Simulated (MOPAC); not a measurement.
Singlet chlorobromosilylene, SiClBr, at a linear PM6 geometry. The real molecule is bent, so the frequencies, dipole and entropy below belong to the linear structure only. "Ground state" in the output means only that no vibration is imaginary. For a linear molecule Hrot is RT, as in the table, not the (3/2)RT of the output's footnote.

MOPAC input (PM6):

```
PM6 FORCE THERMO(298,298) PRECISE LET GEO-OK AUX(PRECISION=9) THREADS=1
BrClSi

Si    0.30761873 1    0.47096712 1    0.10096041 1
Cl    1.37705572 1    2.15258439 1    0.24397972 1
Br   -0.82550751 1   -1.31060293 1   -0.05148820 1
```

Output:

```
 *******************************************************************************
 **                                                                           **
 **                              MOPAC v23.2.5                                **
 **                                                                           **
 *******************************************************************************
 ** MOPAC's Digital Object Identifier: https://doi.org/10.5281/zenodo.6511958 **
 **                                                                           **
 ** Please cite the open-source release paper for use of this MOPAC version:  **
 ** J. E. Moussa and J. J. P. Stewart (2026)                                  **
 ** MOPAC: An open-source semiempirical molecular orbital program             **
 ** J. Open Source Softw., 11(119), 8025, https://doi.org/10.21105/joss.08025 **
 *******************************************************************************

                              PM6 CALCULATION RESULTS

 *******************************************************************************
 *  PM6        - The PM6 Hamiltonian to be used
 *  GEO-OK     - OVERRIDE INTERATOMIC DISTANCE AND OTHER SAFETY CHECKS
 *  LET        - OVERRIDE SOME SAFETY CHECKS
 *  PRECISE    - TIGHTER CRITERIA TO BE USED
 *  FORCE      - FORCE CALCULATION SPECIFIED
 *  AUX        - OUTPUT AUXILIARY INFORMATION
 *  THERMO     - THERMODYNAMIC QUANTITIES TO BE CALCULATED
 *******************************************************************************
PM6 FORCE THERMO(298,298) PRECISE LET GEO-OK AUX(PRECISION=9) THREADS=1
 BrClSi

   ATOM   CHEMICAL          X               Y               Z
  NUMBER   SYMBOL      (ANGSTROMS)     (ANGSTROMS)     (ANGSTROMS)

     1      Si          0.30761873  *   0.47096712  *   0.10096041  *
     2      Cl          1.37705572  *   2.15258439  *   0.24397972  *
     3      Br         -0.82550751  *  -1.31060293  *  -0.05148820  *

          CARTESIAN COORDINATES

    NO.       ATOM           X           Y           Z

     1        Si          0.3076      0.4710      0.1010
     2        Cl          1.3771      2.1526      0.2440
     3        Br         -0.8255     -1.3106     -0.0515

 General Reference for PM6:
 "Optimization of Parameters for Semiempirical Methods V: Modification of NDDO Approximations
 and Application to 70 Elements", J. J. P. Stewart, J. Mol. Mod., 13, 1173-1213 (2007)
 URL: https://link.springer.com/article/10.1007/s00894-007-0233-4

           Empirical Formula: Si Cl Br  =     3 atoms

      MOLECULAR POINT GROUP   :   C*v

      RHF CALCULATION, NO. OF DOUBLY OCCUPIED LEVELS = 9

          HEAT OF FORMATION =     -23.609813 KCALS/MOLE

          CARTESIAN COORDINATE DERIVATIVES

   NUMBER  ATOM         X            Y            Z

     1      Si     -0.003502    -0.008115     0.000000
     2      Cl      0.000837     0.004175     0.000000
     3      Br      0.002664     0.003939     0.000000

 DIPOLE           X         Y         Z       TOTAL
 POINT-CHG.     0.575    -0.001     0.000     0.575
 HYBRID        -0.462     0.000     0.000     0.462
 SUM            0.113    -0.000     0.000     0.113

          GRADIENT NORM =   0.01090

          MOLECULAR WEIGHT =  143.44

          ROTATIONAL CONSTANTS IN CM(-1)

          A =    0.00000000   B =    0.03900309   C =    0.03900309

           PRINCIPAL MOMENTS OF INERTIA IN UNITS OF 10**(-40)*GRAM-CM**2

          A =        0.0000   B =      717.7059   C =      717.7059

          ORIENTATION OF MOLECULE IN FORCE CALCULATION

    NO.       ATOM         X         Y         Z

     1         Si       0.6854   -0.0005    0.0000
     2         Cl       2.6834   -0.0005    0.0000
     3         Br      -1.4315    0.0004   -0.0000

    FIRST DERIVATIVES WILL BE USED IN THE CALCULATION OF SECOND DERIVATIVES

    FOR POINT-GROUP C*v  THERE ARE  84 UNIQUE SYMMETRY FUNCTIONS.

(To convert to Hartree/Bohr^2, multiply by (10^(-21) x N x a0^2)/(4.184 x 627.51) =  0.0642)

           FORCE MATRIX IN MILLIDYNES/ANGSTROM

                 Si  1      Cl  2      Br  3
 ------------------------------------------
    Si    1   4.119433
    Cl    2   2.535310   2.535545
    Br    3   1.584098   0.044176   1.583885

          HEAT OF FORMATION =     -23.609813 KCALS/MOLE

          ZERO POINT ENERGY       1.473 KCAL/MOL

           NORMAL COORDINATE ANALYSIS (Total motion = 1 Angstrom)

   Root No.       1         2         3         4

                 1 Pi      1 Pi      1 Sig     2 Sig

                  99.0      99.0     246.6     585.6

           1    0.0002   -0.0000    0.2358    0.6038
           2    0.6335   -0.0110   -0.0001   -0.0002
           3    0.0110    0.6335    0.0000    0.0000
           4   -0.0001    0.0000    0.4719   -0.3306
           5   -0.2582    0.0045   -0.0001    0.0000
           6   -0.0045   -0.2582    0.0000   -0.0000
           7   -0.0000    0.0000   -0.2923   -0.0656
           8   -0.1081    0.0019    0.0001    0.0000
           9   -0.0019   -0.1081   -0.0000   -0.0000

           MASS-WEIGHTED COORDINATE ANALYSIS (NORMAL COORDINATES)

   Root No.       1         2         3         4

                 1 Pi      1 Pi      1 Sig     2 Sig

                  99.0      99.0     246.6     585.6

           1    0.0002   -0.0000    0.3097    0.8416
           2    0.8794   -0.0160   -0.0001   -0.0002
           3    0.0160    0.8794    0.0000    0.0000
           4   -0.0001    0.0000    0.6963   -0.5177
           5   -0.4027    0.0073   -0.0002    0.0001
           6   -0.0073   -0.4027    0.0000   -0.0000
           7   -0.0001    0.0000   -0.6475   -0.1541
           8   -0.2532    0.0046    0.0002    0.0001
           9   -0.0046   -0.2532   -0.0000   -0.0000

          DESCRIPTION OF VIBRATIONS

 VIBRATION          2    1Pi         ATOM PAIR     ENERGY CONTRIBUTION    RADIAL
 FREQUENCY            99.00         Si1 -- Cl2         +55.5% ( 93.6%)      0.0%
 TRANSITION DIPOLE   0.3326         Si1 -- Br3         +44.5% ( 83.8%)      0.0%
 TRAVEL (Ang.)       0.1941
 REDUCED MASS       18.0727
 EFFECTIVE MASS     31.8023
 FORCE CONSTANT      0.1044

 VIBRATION          3    1Sig        ATOM PAIR     ENERGY CONTRIBUTION    RADIAL
 FREQUENCY           246.58         Si1 -- Br3         +71.7% ( 99.9%)    100.0%
 TRANSITION DIPOLE   1.0306         Si1 -- Cl2         +28.3% ( 62.7%)    100.0%
 TRAVEL (Ang.)       0.1099
 REDUCED MASS       22.6345
 EFFECTIVE MASS     51.1080
 FORCE CONSTANT      0.8108

 VIBRATION          4    2Sig        ATOM PAIR     ENERGY CONTRIBUTION    RADIAL
 FREQUENCY           585.58         Si1 -- Cl2         +63.1% ( 97.7%)    100.0%
 TRANSITION DIPOLE   6.3280         Si1 -- Br3         +36.9% ( 74.8%)    100.0%
 TRAVEL (Ang.)       0.0831
 REDUCED MASS       16.6798
 EFFECTIVE MASS     30.9327
 FORCE CONSTANT      3.3699

      SYMMETRY NUMBER FOR POINT-GROUP C*v =  1

          SYSTEM IS A GROUND STATE

 BrClSi

          MOLECULE IS LINEAR

          THERE ARE  4 GENUINE VIBRATIONS IN THIS SYSTEM
          THIS THERMODYNAMICS CALCULATION IS LIMITED TO
          MOLECULES WHICH HAVE NO INTERNAL ROTATIONS

                    CALCULATED THERMODYNAMIC PROPERTIES
                                          *
   TEMP. (K)   PARTITION FUNCTION   H.O.F.    ENTHALPY  HEAT CAPACITY ENTROPY
                                   KCAL/MOL   CAL/MOLE    CAL/K/MOL  CAL/K/MOL

 298.00  VIB.     0.1058D+02                  1337.1103     6.7298     9.1743
         ROT.     0.5310D+04                   592.1869     1.9872    19.0323
         INT.     0.5617D+05                  1929.2971     8.7170    28.2066
         TRA.     0.1661D+28                  1480.4672     4.9680    40.7911
         TOT.                      -23.610    3409.7643    13.6850    68.9978

   *: NOTE: HEATS OF FORMATION ARE RELATIVE TO THE
            ELEMENTS IN THEIR STANDARD STATE AT 298K
              (=  Standard Enthalpy of Formation).

            Hvib:  Zero-point energy is not included.
                   frequencies of less than zero cm-1 are not included.
            Hrot = (3/2)RT
            Htra = (3/2)RT + pV = (5/2)RT

            Heat capacity is Cp, not Cv

          For more information, see: HTTP://OpenMOPAC.net/Manual/thermochemistry.html

           FORCE CONSTANT IN CARTESIAN COORDINATES (Millidynes/A)

    ATOM   CHEMICAL       X               Y               Z
   NUMBER   SYMBOL  FORCE CONSTANT  FORCE CONSTANT  FORCE CONSTANT

      1      Si        4.115413        0.125526        0.125526
      2      Cl        2.535286        0.033241        0.033241
      3      Br        1.583358        0.029852        0.029852

 **********************
 *                    *
 * JOB ENDED NORMALLY *
 *                    *
 **********************

 == MOPAC DONE ==
```
